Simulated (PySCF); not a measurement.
C4H6O3, SMILES CC1(C=O)OCO1. Heavy atoms are numbered as in [CH3:1][C:2]1([CH:3]=[O:4])[O:5][CH2:6][O:7]1. Hydrogens are named by the atom that carries them.

Geometry: B3LYP-D3(BJ)/def2-SVP. This is a generated structure with no PubChem entry under its InChIKey; it may be hypothetical. The values are those of a single conformer.

The numbers are results of B3LYP/def2-TZVP in PySCF, not measurements.

Atomic charges (e), one atom of each kind:

```csv
atom,meta-Löwdin,Löwdin
C1 (CH3),-0.35,-0.25
C2,0.40,(withheld)
C3 (CH),0.27,-0.24
O4,-0.36,(withheld)
O5,-0.43,0.17
C6 (CH2),0.22,(withheld)
H on C1,0.13,(withheld)
H on C3,0.08,0.12
H on C6,0.10,0.11
```

Problem. Fill in the missing entries. (An estimate is asked for; the answer gives what the named calculation found.)

Solution. 
- C2, Löwdin: -0.43
- O4, Löwdin: 0.15
- C6 (CH2), Löwdin: -0.32
- H on C1, Löwdin: 0.14

Problem. Give the Mayer and Wiberg (Löwdin basis) orders of the bonds. (Estimate from the structure and the level; the computed values follow.)

Solution. 
```json
[
 {"bond": "C1–C2", "Mayer": "0.96", "Wiberg": "1.25"},
 {"bond": "C2–C3", "Mayer": "0.87", "Wiberg": "1.10"},
 {"bond": "C3–O4", "Mayer": "2.16", "Wiberg": "2.80"},
 {"bond": "C2–O5", "Mayer": "0.89", "Wiberg": "1.35"},
 {"bond": "O5–C6", "Mayer": "1.01", "Wiberg": "1.44"},
 {"bond": "C2–O7", "Mayer": "0.89", "Wiberg": "1.35"},
 {"bond": "C6–O7", "Mayer": "1.01", "Wiberg": "1.44"}
]
```
